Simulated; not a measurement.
Ti3+, 19 electrons, occupied as [Ar] 3d1.

Method: non-relativistic Kohn-Sham, SCAN, spin-polarised, spherical densities, point nucleus; open shells are filled with parallel spins first; meta-GGA in the generalised Kohn-Sham scheme; computed with a radial shooting solver on a logarithmic mesh with Libxc functionals.

Energy parts (hartree):
| part | energy |
|---|---|
| total | -847.63556 |
| kinetic | 846.93755 |
| electron-nucleus | -1984.31982 |
| Hartree | 330.91534 |
| exchange-correlation | -41.16864 |

Orbitals (lengths in bohr, moments of r in powers of bohr; r(max) is where P^2 peaks):
orbital  occ.  eigenvalue (hartree)  <1/r>   r(max)      <r^4>
1s up       1             -179.7090  21.52  0.04615  0.0001122
1s down     1             -179.7095  21.52  0.04615  0.0001122
2s up       1             -21.04642  4.510   0.2709    0.02803
2s down     1             -21.02715  4.514   0.2708    0.02793
2p up       3             -17.73884  4.432   0.2207    0.02232
2p down     3             -17.72441  4.435   0.2206    0.02222
3s up       1              -3.56810  1.399   0.8710      2.078
3s down     1              -3.51239  1.396   0.8708      2.099
3p up       3              -2.66716  1.287   0.8965      2.869
3p down     3              -2.61296  1.285   0.8969      2.886
3d up       1              -1.28250  1.019   0.9241      7.692

The highest occupied level is 3d up at -34.899 eV. For comparison, the ionisation energy in NIST's Atomic Spectra Database is 43.267 eV (measured). In exact Kohn-Sham theory the highest level is minus the ionisation energy, but local and semilocal functionals leave it too shallow, through self-interaction and a potential that decays too fast; potentials with the right tail come closer.

Empty levels of this run are not shown, since the potential may be unsettled where no density lies.

The run behind this took 0.17 s (wall time) on one thread of Arm Neoverse N1. The host was shared, so the time is rough.
